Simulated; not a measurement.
All-electron atom: the polonium ion Po17+ in [Kr] 4d10 4f14 5s2 5p5. Calculated with a radial shooting solver on a logarithmic mesh with Libxc functionals: scalar-relativistic Kohn-Sham, PBEsol, spin-polarised, spherical densities, finite nucleus; open shells are filled with parallel spins first (spin-orbit coupling, left out, can overturn this in heavy ions); Fermi nuclear charge, rms radius 5.5628 fm.

Radial electron density D(r) = 4 pi r^2 rho(r):

```
   r/bohr * D(r) (the largest magnitude, 156, reaches the edge; | marks zero)
 0.001013 |    *
 0.001329 |      *
 0.001731 |         *
 0.002254 |             *
 0.002935 |                  *
 0.003852 |                        *
 0.005016 |                               *
 0.006531 |                                    *
 0.008505 |                                        *
  0.01116 |                                        *
  0.01454 |                                      *
  0.01893 |                                    *
  0.02465 |                                      *
  0.03235 |                                              *
  0.04212 |                                                      *
  0.05485 |                                                      *
  0.07142 |                                              *
  0.09375 |                                            *
   0.1221 |                                                   *
    0.159 |                                                *
    0.207 |                                 *
   0.2695 |                               *
   0.3538 |                                   *
   0.4606 |                        *
   0.5998 |            *
    0.781 |      *
    1.025 |  *
    1.335 |*
    1.738 *
    2.263 *
```

D(r) has 4 maxima, at r = 0.0101, 0.0479, 0.134, 0.340 bohr, and minima at 0.0199, 0.0852, 0.243 bohr, inside which lie 1.86, 10.91, 30.19 electrons.

The run behind this needed 0.27 s of wall time on one thread (processor not recorded).
